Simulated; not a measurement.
Consider the cleavage of the Al–Si bond: `CC[SiH](F)[AlH2]` + `C[Si](O)(F)Cl` → `C[Si](F)(Cl)[O][AlH2]` + `CC[SiH2]F`.

Program: an electronic-structure code. Geometries: PBE0-D4/def2-TZVP. ΔE: electronic, gas phase. CCSD(T)/CBS adds triple-zeta CCSD(T) − MP2 to the extrapolated MP2 energy (def2 sets, frozen cores). This one scheme is used for every species. Each species was taken in one conformer, which may not be the lowest.

`CC[SiH](F)[AlH2]`:

Cartesian coordinates in Å:
```
C -0.887 0.263 -1.940
C -0.526 0.614 -0.498
Si 0.516 -0.692 0.353
F 1.857 -0.906 -0.528
Al 1.103 -0.157 2.695
H -1.490 1.048 -2.404
H -1.459 -0.667 -1.989
H 0.009 0.129 -2.550
H -1.432 0.748 0.107
H 0.006 1.571 -0.459
H -0.229 -1.989 0.275
H -0.072 0.110 3.735
H 2.606 -0.071 3.201
```

`C[Si](O)(F)Cl`:

Z-matrix (Å, degrees):
```
C
Si 1 1.834
H 1 1.092 2 110.0
H 1 1.091 2 110.4 3 -119.8
H 1 1.091 2 110.5 3 120.0
O 2 1.623 1 109.4 3 58.1
F 2 1.591 1 110.3 3 -62.8
Cl 2 2.049 1 112.0 3 -179.6
H 6 0.958 2 119.2 1 170.2
```

`C[Si](F)(Cl)[O][AlH2]`:

Z-matrix (Å, degrees):
```
C
Si 1 1.838
H 1 1.092 2 110.4
H 1 1.091 2 110.7 3 120.2
H 1 1.093 2 110.1 3 -119.7
F 2 1.592 1 109.3 3 -178.3
Cl 2 2.052 1 110.3 3 -62.0
O 2 1.603 1 112.8 3 60.6
Al 8 1.696 2 157.7 1 -167.9
H 9 1.577 8 118.8 2 -4.9
H 9 1.577 8 116.1 2 175.3
```

`CC[SiH2]F`:

```xyz
11

C     0.835    0.104    1.145
C    -0.323   -0.517    0.367
Si   -0.565    0.202   -1.330
F    -0.861    1.775   -1.203
H     0.683    1.176    1.292
H     0.944   -0.352    2.132
H     1.783   -0.022    0.618
H    -0.170   -1.597    0.242
H    -1.263   -0.411    0.921
H     0.661    0.055   -2.157
H    -1.724   -0.414   -2.026
```

```tsv
level	ΔE (kcal/mol)
CCSD(T)/def2-TZVPP	-43.5
MP2/CBS(def2)	-45.8
```

Task: What does CCSD(T)/CBS give? (Best estimate.)

Result: the program gave: -43.4 kcal/mol. The listed levels differ from it by -0.1, -2.4 kcal/mol.

Largest T1 diagnostic among the species: 0.011.

In def2-TZVPP, CCSD(T) changes the Hartree–Fock value by +4.6 kcal/mol (the triples alone add +0.7 kcal/mol) and MP2 changes it by +2.2 kcal/mol. From PBE to PBE0 (25 % exact exchange), in def2-TZVPP and without D4, ΔE moves by −2.0 kcal/mol.

CCSD(T)/CBS has its own doubt, a few kJ/mol and more with outer-core shells, so smaller differences from it don't rank the levels.

Wall times of runs on species here (9 to 13 atoms): PBE0-D4/def2-TZVPP single point (4 runs), 2.7 to 6 s each on 2 to 4 threads; PBE0-D4/def2-TZVP relaxation (4 runs), 22 s to 4.5 min each on 2 to 4 threads, plus one NVIDIA H100 GPU for one of the runs; PBE0-D4/def2-TZVP vibrational analysis (2 runs), 1.7 to 1.8 min each on 2 to 4 threads, plus one NVIDIA H100 GPU for one of the runs; CCSD(T)/def2-TZVPP single point (4 runs), 7.5 s to 7 min each on 2 to 4 threads, plus one NVIDIA H100 GPU for one of the runs. They ran on various AMD EPYC and Arm Neoverse processors (where recorded). Some hosts and some GPUs were shared, and the program was a development build.
